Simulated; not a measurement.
**Cost against result**

Saddle point of C₃H₆OSi, closed shell (C₃H₆OSi (C=CC(=O)[SiH3]) → C₃H₆OSi (C=CC(O)=[SiH2]); bonds formed: H1–O6; bonds broken: H1–Si2), PBE0-D4/def2-TZVP structure:

```tsv
atom	x (Å)	y (Å)	z (Å)
H1	0.9188	-0.6131	2.1630
Si2	1.7032	0.4409	0.8227
C3	-0.0703	-0.3684	0.6738
C4	-1.1616	-0.4461	-0.2668
C5	-1.0635	0.1838	-1.4383
O6	-0.1833	-0.9732	1.7805
H7	1.4896	1.9032	0.5269
H8	2.4381	-0.0079	-0.4144
H9	-2.0423	-1.0210	0.0077
H10	-1.8590	0.1525	-2.1741
H11	-0.1696	0.7494	-1.6809
```

Barriers are electronic and count from the start structure reached by relaxing down the imaginary mode.

Basis: as named in each row; cores frozen in the correlated methods. B3LYP uses VWN-RPA correlation. Extrapolation: Hartree–Fock as exp(−7.88 √X), correlation as X^−2.97.

Times are rough, for one single point on 4 threads of a shared host (Intel Xeon Platinum 8488C).

The estimate by CCSD(T) at an estimated basis limit (MP2 extrapolated from triple and quadruple zeta, plus CCSD(T) − MP2 in triple zeta) is 234.0 kJ/mol.

```csv
method,basis,time (s),barrier (kJ/mol),method less estimate
HF,STO-3G,under 1,379.7,145.8
PBE-D4,STO-3G,under 1,250.3,16.3
SPW92,def2-SVP,under 1,169.0,-65.0
B3LYP-D4,6-31G,under 1,213.4,-20.5
PBE-D4,def2-SVP,1,192.2,-41.8
PBE0-D4,def2-SVP,1,213.1,-20.9
SPW92,def2-TZVPP,2,175.1,-58.9
BLYP-D4,def2-TZVPP,3,211.7,-22.3
BHLYP-D4,def2-TZVPP,3,248.9,14.9
PBE-D4,def2-TZVPP,3,196.7,-37.3
B3LYP-D4,def2-TZVPP,3,226.3,-7.7
PBE0-D4,def2-TZVPP,3,216.0,-18.0
wB97M-V,def2-SVP,4,221.4,-12.6
CAM-B3LYP-D4,def2-TZVPP,4,233.3,-0.7
r2SCAN-D4,def2-TZVPP,4,216.5,-17.5
r2SCAN0-D4,def2-TZVPP,4,228.4,-5.6
CCSD(T),def2-SVP,6,239.1,5.1
wB97X-V,def2-TZVPP,7,237.0,3.1
B2PLYP,def2-TZVPP,7,232.2,-1.8
PBE-QIDH,def2-TZVPP,7,232.0,-2.0
B97M-V,def2-TZVPP,8,220.1,-13.9
wB97M-V,def2-TZVPP,8,227.8,-6.2
RPA on PBE,def2-TZVPP,10,227.8,-6.2
MP2,def2-QZVPP,29,237.4,3.4
CCSD(T),def2-TZVPP,110,233.6,-0.4
```

All methods are single points on the PBE0-D4 structures.

No T1 diagnostic of these runs exceeds 0.020. The restricted Hartree–Fock reference is unstable towards an unrestricted one at one or more of these structures. A large double-excitation amplitude points to some diradical character; no triplet was computed.
